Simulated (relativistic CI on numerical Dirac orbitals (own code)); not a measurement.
# Electric-dipole transitions in Rg CVI

These numbers are calculated, not measured: Dirac-Coulomb-Breit CI, KLI orbitals optimised for each configuration, model QED (radiative potential, 1s self-energy scaled to tabulated hydrogen-like ionisation energies up to Z = 110 and extrapolated), unscaled Slater integrals (own radial code, finite nucleus).

Configuration list (outside the closed core 1s2): 2s²2p², 2s2p³, 2p⁴, 2s²2p3s, 2s²2p3p, 2s²2p3d, 2p³3s, 2p³3p, 2s2p²3s, 2p³3d, 2s²2p4s, 2s2p²3p, 2s²2p4p, 2s²3s², 2s²2p4d, 2s2p²3d, 2s²2p4f, 2s²3s3p, 2s²3s3d, 2s²2p5s, 2s²3p², 2s²2p5p, 2s²2p5d, 2s²2p5f, 2s²2p5g, 2s²3p3d, 2s²3d², 2s2p3s², 2s2p²4s, 2s2p²4p, 2s2p3s3p, 2s2p²4d, 2s2p²4f, 2s2p3s3d, 2s2p3p², 2s2p3p3d. Levels of other configurations are missing.

```
λ vac (Å)              Lower               Upper   A (s⁻¹)        gf  Branching (%)
   0.3716     2s²2p² ³P1 [2]  2s²2p3d ³P°1 [101]  7.60e+15  4.72e-01           66.0
   0.3718     2s²2p² ¹D2 [3]   2s²2p3d ³F°3 [99]  9.20e+15  1.33e+00           94.6
   0.3719     2s²2p² ³P1 [2]   2s²2p3d ³D°2 [98]  4.62e+15  4.79e-01           44.4
   0.3739     2s²2p² ³P0 [1]   2s²2p3d ³D°1 [29]  1.22e+16  7.70e-01           89.2
   0.4079     2s²2p² ¹D2 [3]   2s2p²3p ³D°3 [62]  3.63e+15  6.34e-01           99.3
   0.5362     2s²2p² ³P1 [2]   2s²2p3d ³P°2 [37]  7.39e+15  1.59e+00           89.8
   0.5364     2s²2p² ¹D2 [3]   2s²2p3d ³F°3 [36]  8.19e+15  2.47e+00           99.9
   0.5371     2s2p³ ³P°2 [4]    2s2p²3d ³D3 [38]  8.20e+15  2.48e+00           99.9
   0.5403     2s2p³ ¹P°1 [5]    2s2p²3d ³D2 [39]  7.36e+15  1.61e+00           87.9
   1.0771     2s²2p² ³P2 [6]     2s2p³ ¹P°1 [25]  1.45e+15  7.56e-01           71.5
   1.0800     2s2p³ ³P°2 [4]        2p⁴ ³P2 [14]  8.45e+14  7.39e-01           51.1
   1.0830     2s²2p² ³P1 [2]     2s2p³ ³S°1 [12]  1.56e+15  8.23e-01           93.8
   1.0835     2s²2p² ¹D2 [3]     2s2p³ ³P°1 [13]  9.31e+14  4.91e-01           99.0
   1.0842     2s²2p² ¹D2 [3]     2s2p³ ¹D°2 [11]  1.55e+15  1.37e+00           91.9
   1.0878     2s²2p² ³P0 [1]      2s2p³ ¹P°1 [5]  1.12e+15  5.98e-01          100.0
   1.0907    2s2p³ ¹D°2 [11]        2p⁴ ¹D2 [31]  1.53e+15  1.37e+00           60.7
   1.0927     2s²2p² ³P2 [6]     2s2p³ ³P°2 [24]  8.32e+14  7.44e-01           97.5
   1.0958     2s2p³ ¹P°1 [5]        2p⁴ ³P2 [14]  8.09e+14  7.28e-01           48.9
   1.4949   2s²2p3p ³D2 [26]   2s²2p4d ³F°3 [72]  8.62e+14  2.02e+00           23.6
   1.4971  2s2p²3p ³P°2 [32]    2s2p²4d ³D3 [86]  8.63e+14  2.03e+00           24.2
   1.5103  2s²2p3d ³F°2 [28]    2s²2p4f ³G3 [73]  1.74e+15  4.17e+00           91.9
   1.5128   2s2p²3d ³D1 [34]   2s2p²4f ³F°2 [89]  1.58e+15  2.72e+00           82.6
   1.5133   2s2p²3d ³D2 [35]   2s2p²4f ³F°3 [88]  1.74e+15  4.19e+00           91.6
   1.5150  2s²2p3d ³D°1 [29]    2s²2p4f ³F2 [74]  1.56e+15  2.69e+00           79.6
   1.6154   2s2p²3d ³D3 [38]   2s2p²4f ³F°4 [90]  1.73e+15  6.09e+00           95.1
   1.6155  2s²2p3d ³P°2 [37]    2s²2p4f ³D3 [77]  1.64e+15  4.48e+00           90.0
   1.6156  2s²2p3d ³F°3 [36]    2s²2p4f ³G4 [76]  1.72e+15  6.07e+00           95.1
   1.6200   2s2p²3d ³D2 [39]   2s2p²4f ³F°3 [91]  1.65e+15  4.55e+00           90.6
   3.6984   2s2p²3s ⁵P1 [20]   2s2p²3p ³P°2 [32]  1.36e+14  1.40e+00           69.7
   3.7031  2s²2p3s ³P°1 [17]    2s²2p3p ³D2 [26]  1.36e+14  1.40e+00           78.4
```

Terms are leading LS components. Brackets give the number of a level in order of energy, since labels repeat. The list gives strong lines, with weight on those to low levels, without lines whose two gauges differ by over a factor of 2.5, among the lowest 104 of 791 levels, so that lines to higher ones, which can be the strongest, are missing. Levels whose partners in the same complex of configurations lie outside the list can be far off, and so can their lines. Rates are taken at the computed energies, electric ones in the length gauge.

At this charge energies of transitions that change n are usually good to better than 1 %, and those within a shell (Δn = 0) to a few per cent.

**Question.** From the table, what is the radiative lifetime of 2p⁴ ³P2?

**Answer.** The listed rates from this level add up to about 1.65e+15 s⁻¹, 100 % of its decay; with all channels τ = 6.04e-16 s.

LS names give the leading component of a level, which can be under half, so a name can repeat, a term be missing and a line seem to break the LS rules.

Time and hardware: the run behind this needed 3.1 s of wall time on one thread (processor not recorded).
